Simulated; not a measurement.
Task: These are the eigenvalues of the occupied orbitals of an atom or ion with whole-number occupations (hartree). All-electron calculation, scalar-relativistic Kohn-Sham, LDA (Slater exchange, VWN5 correlation), spin-polarised, spherical densities, point nucleus. Program: a radial shooting solver on a logarithmic mesh with Libxc functionals.

1s up: -4495.390
1s down: -4495.389
2s up: -847.6292
2s down: -847.6280
2p up: -698.4408
2p down: -698.4396
3s up: -215.5981
3s down: -215.5777
3p up: -174.4386
3p down: -174.4175
3d up: -140.0240
3d down: -140.0070
4s up: -55.70865
4s down: -55.69323
4p up: -42.28311
4p down: -42.26883
4d up: -29.22887
4d down: -29.21324
4f up: -15.53196
4f down: -15.51011
5s up: -12.64171
5s down: -12.57203
5p up: -8.44221
5p down: -8.35344
5d up: -4.15356
5d down: -4.04612
6s up: -2.07754
6s down: -1.96633
6p up: -1.08854
6p down: -0.99927
7s up: -0.35332
5f up: -0.34159

Which element is it, and in what charge state? The configuration may be excited. Open shells, if any, are filled with parallel spins first.

Result: Z = 94, plutonium, charge +1: Pu+ in [Rn] 5f6 7s1. The list shows which subshells hold electrons but not how many an open one holds; the 1s level, -4495.4 hartree, gives Z - s = 94.8 by -(Z - s)^2/2, which with screening and relativity narrows Z to a few neighbours, and the depths of the outer levels then fix element, charge and occupations together.

Cost: the run behind this took 0.4 s (wall time) on one thread (processor not recorded).
